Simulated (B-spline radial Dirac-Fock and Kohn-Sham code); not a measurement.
# Compton profile of Np²¹⁺

System: neptunium as Np²¹⁺ in the configuration 1s2 2s2 2p6 3s2 3p6 3d10 4s2 4p6 4d10 4f14 5s2 5p6 5d4.

Method: the impulse approximation on configuration-average Dirac-Fock orbitals. Computed with a B-spline atomic structure program. pz is in atomic units of momentum; subshell profiles are per electron, for a selection of subshells; open shells are spread over both j values by their weights.

```
  pz   J total   J 2s1/2   J 3p3/2   J 4p1/2   J 5d5/2
   0     4.447    0.0262    0.0374    0.0707     0.124
 0.3     4.436    0.0262    0.0374    0.0707     0.124
0.43     4.423    0.0262    0.0374    0.0707     0.124
0.63     4.394    0.0262    0.0374    0.0707     0.124
0.91     4.334    0.0262    0.0374    0.0706     0.124
 1.3     4.210    0.0261    0.0374    0.0705     0.123
 1.9     3.927    0.0260    0.0373    0.0697     0.118
 2.7     3.434    0.0257    0.0372    0.0670    0.0968
 3.9     2.742    0.0251    0.0367    0.0584    0.0477
 5.7     2.118    0.0239    0.0347    0.0380    0.0101
 8.2     1.464    0.0216    0.0290    0.0142   0.00716
  12    0.8054    0.0174    0.0173   0.00509   0.00227
  17    0.4315    0.0118   0.00597   0.00422  0.000548
  25    0.1927   0.00508   0.00169  0.000924  0.000418
  36   0.08017   0.00134   0.00147  0.000287  0.000115
  52   0.02991  0.000626  0.000629  0.000212  1.37e-05
  75   0.01084  0.000553  0.000130  6.92e-05    < 1e-6
 110  0.003622  0.000273  1.58e-05  1.36e-05    < 1e-6
```

J(0) = 4.447. The 5p3/2 subshell gives the largest part, 14 %.

Mean momentum ⟨p⟩ by subshell (a.u.): 1s1/2 114, 2s1/2 40.4, 2p1/2 52.3, 2p3/2 41.9, 3s1/2 20.0, 3p1/2 23.8, 3p3/2 20.6, 3d3/2 24.8, 3d5/2 23.9, 4s1/2 10.7, 4p1/2 12.1, 4p3/2 10.8, 4d3/2 12.2, 4d5/2 11.8, 4f5/2 12.9, 4f7/2 12.7, 5s1/2 5.70, 5p1/2 6.19, 5p3/2 5.68, 5d3/2 6.05, 5d5/2 5.91.
